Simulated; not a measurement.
Reactions of C3H7ClSi (`[SiH3]CC=CCl`).

Isolated molecules relaxed with PBE0-D4/def2-TZVP; ΔE leaves out vibrations. CCSD(T)/CBS adds triple-zeta CCSD(T) − MP2 to the extrapolated MP2 energy (def2 sets, frozen cores). This one scheme is used for every species, atoms too. Double bonds are as drawn, so ΔE can hold a change between cis and trans. Functionals use def2-TZVPP. B3LYP here is the variant with VWN-RPA as its local correlation; programs differ in this. Open shells (•) are unrestricted, without spin–orbit coupling. Spin–orbit coupling would lower the free atoms: a little for C, Cl, Si. One conformer a species, not always the lowest.

| reaction | CCSD(T)/CBS(def2) (kcal/mol) |
| --- | --- |
| `[SiH3]C/C=C/Cl` + H₂ → `C=CC[SiH3]` + HCl | -18.4 |
| `[SiH3]C/C=C/Cl` → `[SiH3]/C=C\CCl` | 1.1 |
| `[SiH3]C/C=C/Cl` + H–F → `F/C=C/Cl` + `C[SiH3]` | 14.0 |
| `[SiH3]C/C=C/Cl` → `C[Si]1(Cl)CC1` | -38.1 |
| `[SiH3]C/C=C/Cl` + `[CH3][AlH][OH]` → `[CH3][AlH][O]C[SiH3]` + `C=CCl` | 19.7 |
| `[SiH3]C/C=C/Cl` + `OB(O)O` → `OB(O)OC[SiH3]` + `C=CCl` | ? |
| `[SiH3]C/C=C/Cl` → 3 C• + Cl• + 7 H• + Si• | 1048.5 |
| `[SiH3]C/C=C/Cl` + SiH₄ → `[SiH3]/C=C/C[SiH3]` + HCl | ? |
| `[SiH3]C/C=C/Cl` → `C[C@H]1C[Si@H]1Cl` | ? |
| `[SiH3]C/C=C/Cl` → `C=C([SiH3])CCl` | 0.4 |

Problem. Fill in the missing values. (An estimate is asked.)

Solution. The program gave: `[SiH3]C/C=C/Cl` + `OB(O)O` → `OB(O)OC[SiH3]` + `C=CCl`: +21.9 kcal/mol; `[SiH3]C/C=C/Cl` + SiH₄ → `[SiH3]/C=C/C[SiH3]` + HCl: -14.6 kcal/mol; `[SiH3]C/C=C/Cl` → `C[C@H]1C[Si@H]1Cl`: -26.5 kcal/mol.

Largest T1 diagnostic: 0.012, for `[CH3][AlH][O]C[SiH3]`.

Wall-clock times of runs on species here (2 to 15 atoms): PBE0-D4/def2-TZVPP single point (18 runs), 0.05 to 5.5 s each on 2 to 4 threads, plus one NVIDIA H100 GPU for one of the runs; CCSD(T)/def2-TZVPP single point (18 runs), 0.1 s to 20 min each on 2 to 4 threads, plus one NVIDIA H100 GPU for 2 of the runs. They ran on various AMD EPYC, Arm Neoverse and Intel Xeon processors (where recorded). Some hosts and some GPUs were shared with other jobs. The program was a development build.
